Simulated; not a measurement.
`N#[C][GaH][F]` + H₂O → `[OH][GaH][F]` + `C#N`  (formal hydrolysis of a Ga–C bond)

Isolated molecules relaxed with PBE0-D4/def2-TZVP; ΔE leaves out vibrations. CBS: MP2 limit from def2 TZ/QZ plus the TZ coupled-cluster correction, frozen cores. This one scheme is used for every species. DFT in def2-TZVPP. HSE06 is defined as in plane-wave codes. For Ga outer-core shells are correlated without core-valence functions, which leaves a few kJ/mol of doubt a bond. Scalar relativity is left out up to krypton. Each species was taken in one conformer, which may not be the lowest.

`N#[C][GaH][F]`:

```xyz
5

N     0.764   -1.381    1.811
C     0.392   -0.718    0.945
Ga   -0.307    0.398   -0.467
F     0.871    0.703   -1.712
H    -1.720    0.998   -0.576
```

H₂O:

Cartesian coordinates in Å:
```
O 0.078 -0.323 -0.203
H -0.616 0.319 -0.370
H 0.538 0.004 0.573
```

`[OH][GaH][F]`:

Z-matrix (Å, degrees):
```
Ga
O 1 1.771
F 1 1.746 2 111.1
H 1 1.545 2 128.8 3 180.0
H 2 0.959 1 114.5 3 -180.0
```

`C#N`:

```xyz
3

C    -0.014    0.011    0.019
N     0.599   -0.462   -0.826
H    -0.585    0.451    0.807
```

```json
{"level": "LDA (SPW92)", "ΔE (kJ/mol)": "-27.1"}
{"level": "B97M-V", "ΔE (kJ/mol)": "-24.7"}
{"level": "PBE", "ΔE (kJ/mol)": "-23.5"}
{"level": "PBE0", "ΔE (kJ/mol)": "-19.4"}
{"level": "HSE06", "ΔE (kJ/mol)": "-19.3"}
{"level": "CCSD/def2-TZVPP", "ΔE (kJ/mol)": "-19.9"}
{"level": "HF/def2-QZVPP", "ΔE (kJ/mol)": "-19.7"}
{"level": "SCS-MP2/def2-QZVPP", "ΔE (kJ/mol)": "-22.4"}
```

**Question.** What does CCSD(T)/CBS give? (Estimate.)

**Answer.** The program gave: -20.4 kJ/mol. The listed levels differ from it by -6.7, -4.3, -3.1, 1.0, 1.1, 0.5, 0.7, -2.0 kJ/mol.

**Question.** What do rigid-rotor, harmonic-oscillator terms from PBE0-D4/def2-TZVP frequencies (298.15 K, 1 bar) make of the CCSD(T)/CBS value? (Estimate.)

**Answer.** The calculation gave: ΔZPE = +1.7 kJ/mol, ΔH = -21.5 kJ/mol, ΔS = -10 J/(mol·K), ΔG = -18.6 kJ/mol.

Largest T1 diagnostic among the species: 0.015.

Leaving LDA and LC-ωPBE aside and taking each functional with its dispersion term where it has one, the values, not all of them listed here, spread over 8.2 kJ/mol, from BLYP-D4 to HSE06-D4. LDA lies −3.7 kJ/mol from PBE without D4. From BLYP to BHLYP (50 % exact exchange), in def2-TZVPP and without D4, ΔE moves by +6.0 kJ/mol.

CCSD(T)/CBS has its own doubt, a few kJ/mol and more with outer-core shells, so smaller differences from it don't rank the levels.

Wall times of runs on species here (3 to 5 atoms): BLYP-D4/def2-TZVPP single point (4 runs), 0.2 to 1.2 s each; HSE06-D4/def2-TZVPP single point (2 runs), 1.9 to 2.2 s each; B97M-V/def2-TZVPP single point (4 runs), 0.55 to 5.5 s each; PBE0-D4/def2-TZVP relaxation (4 runs), 0.8 to 19 s each; MP2/def2-QZVPP single point (2 runs), 9.5 to 12 s each; PBE0-D4/def2-TZVP vibrational analysis (4 runs), 0.8 to 46 s each. They ran on 2 threads (processor not recorded). The program was a development build.
